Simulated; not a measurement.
Values are calculated unless marked as measured or tabulated.
The krypton ion Kr3.75+, 32.25 electrons, occupied as [Ar] 3d10 4s2 4p(up 2, down 0.25) (fractional occupations, a model configuration).

Code: a radial shooting solver on a logarithmic mesh with Libxc functionals. Model: scalar-relativistic Kohn-Sham, PBE, spin-polarised, spherical densities, point nucleus.

Energy parts (eV):
| part | energy |
|---|---|
| total | -75815.348 |
| kinetic | 77555.511 |
| electron-nucleus | -181198.381 |
| Hartree | 30410.335 |
| exchange-correlation | -2582.813 |

Orbitals (lengths in bohr, moments of r in powers of bohr; <r^-3> diverges for s and p1/2):
orbital	occ.	eigenvalue (eV)	<r^-3>
1s up	1	-14212.63	-
1s down	1	-14212.45	-
2s up	1	-1917.594	-
2s down	1	-1917.499	-
2p up	3	-1701.729	1496
2p down	3	-1701.562	1495
3s up	1	-316.4804	-
3s down	1	-316.2479	-
3p up	3	-247.6923	222.4
3p down	3	-247.4278	222.4
3d up	5	-133.8241	27.06
3d down	5	-133.4967	27.14
4s up	1	-70.3962	-
4s down	1	-68.0580	-
4p up	2	-54.1001	27.12
4p down	0.25	-51.7441	27.17

The highest occupied level is 4p down at -51.744 eV. Summed over all electrons, <r^2> = 18.00 bohr^2, which gives a Langevin (diamagnetic) susceptibility term of -14.3 x 10^-6 cm^3/mol.

The run behind this needed 0.19 s on one thread (processor not recorded).
